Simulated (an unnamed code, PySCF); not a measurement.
C3H4ClF, SMILES F/C(Cl)=C\C. Atoms are numbered in the order given.

```xyz
9

C     -2.3762    -0.3708     0.0158
C     -0.9324    -0.6928     0.2544
C      0.0742     0.1258    -0.0516
F     -0.1071     1.3242    -0.6056
Cl     1.7507    -0.2213     0.2130
H     -2.8401    -1.1158    -0.6528
H     -2.4996     0.6221    -0.4377
H     -2.9452    -0.3920     0.9608
H     -0.6672    -1.6513     0.7050
```
Charge 0, spin multiplicity 1.

The structure is a stationary point at B3LYP-D3(BJ)/def2-SVP.

Two levels are set side by side: PBE-D3(BJ)/def2-SVP (unnamed code) and B3LYP-D3(BJ)/def2-SVP (unnamed code). Each level has its own optimised geometry; the coordinates shown are those of the second. Frequencies come from the Hessian of PySCF at each geometry. Differences are taken from unrounded values.

```json
[
 {"quantity": "mean bond length (Å)", "B3LYP-D3(BJ)": "1.287", "PBE-D3(BJ)": "1.293", "PBE-D3(BJ) minus B3LYP-D3(BJ)": "0.006"},
 {"quantity": "bond C1–C2 (Å)", "B3LYP-D3(BJ)": "1.498", "PBE-D3(BJ)": "1.498", "PBE-D3(BJ) minus B3LYP-D3(BJ)": "0.000"},
 {"quantity": "bond C2–C3 (Å)", "B3LYP-D3(BJ)": "1.333", "PBE-D3(BJ)": "1.344", "PBE-D3(BJ) minus B3LYP-D3(BJ)": "0.011"},
 {"quantity": "bond C3–F4 (Å)", "B3LYP-D3(BJ)": "1.333", "PBE-D3(BJ)": "1.339", "PBE-D3(BJ) minus B3LYP-D3(BJ)": "0.006"},
 {"quantity": "bond C3–Cl5 (Å)", "B3LYP-D3(BJ)": "1.732", "PBE-D3(BJ)": "1.734", "PBE-D3(BJ) minus B3LYP-D3(BJ)": "0.001"},
 {"quantity": "bond C1–H6 (Å)", "B3LYP-D3(BJ)": "1.103", "PBE-D3(BJ)": "1.111", "PBE-D3(BJ) minus B3LYP-D3(BJ)": "0.008"},
 {"quantity": "bond C1–H7 (Å)", "B3LYP-D3(BJ)": "1.098", "PBE-D3(BJ)": "1.106", "PBE-D3(BJ) minus B3LYP-D3(BJ)": "0.008"},
 {"quantity": "bond C1–H8 (Å)", "B3LYP-D3(BJ)": "1.103", "PBE-D3(BJ)": "1.111", "PBE-D3(BJ) minus B3LYP-D3(BJ)": "0.008"},
 {"quantity": "bond C2–H9 (Å)", "B3LYP-D3(BJ)": "1.092", "PBE-D3(BJ)": "1.100", "PBE-D3(BJ) minus B3LYP-D3(BJ)": "0.008"},
 {"quantity": "highest harmonic wavenumber (cm⁻¹)", "B3LYP-D3(BJ)": "3204", "PBE-D3(BJ)": "3140", "PBE-D3(BJ) minus B3LYP-D3(BJ)": "-64"},
 {"quantity": "mean harmonic wavenumber (cm⁻¹)", "B3LYP-D3(BJ)": "1319", "PBE-D3(BJ)": "1284", "PBE-D3(BJ) minus B3LYP-D3(BJ)": "-35"},
 {"quantity": "zero-point energy (kcal/mol)", "B3LYP-D3(BJ)": "39.60", "PBE-D3(BJ)": "38.54", "PBE-D3(BJ) minus B3LYP-D3(BJ)": "-1.06"}
]
```

Exact exchange shortens and stiffens bonds; PBE has none. Differences between two approximate levels are no errors against the true value.
